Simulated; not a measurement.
Values are calculated unless marked as measured or tabulated.
Task: These are the eigenvalues of the occupied orbitals of an atom or ion with whole-number occupations (eV). Level of theory: scalar-relativistic Kohn-Sham, BLYP, spin-unpolarised, spherical densities, finite nucleus; Fermi nuclear charge, rms radius of each element as measured or else 0.836 A^(1/3) + 0.57 fm (a radial shooting solver on a logarithmic mesh with Libxc functionals).

| orbital | eigenvalue |
|---|---|
| 1s | -122194.2 |
| 2s | -23046.14 |
| 2p | -19017.48 |
| 3s | -5865.456 |
| 3p | -4752.360 |
| 3d | -3814.683 |
| 4s | -1518.950 |
| 4p | -1155.457 |
| 4d | -799.4556 |
| 4f | -426.1097 |
| 5s | -346.3372 |
| 5p | -232.6140 |
| 5d | -115.5845 |
| 6s | -58.6874 |
| 6p | -32.1226 |
| 5f | -11.6111 |
| 6f | -2.3327 |

Which element is it, and in what charge state? The configuration may be excited.

Result: Z = 94, plutonium, charge +1: Pu+ in [Rn] 5f6 6f1. The list shows which subshells hold electrons but not how many an open one holds; the 1s level, -4490.6 hartree, gives Z - s = 94.8 by -(Z - s)^2/2, which with screening and relativity narrows Z to a few neighbours, and the depths of the outer levels then fix element, charge and occupations together.

Cost: the calculation behind this took 0.37 s of wall time on one thread (processor not recorded).
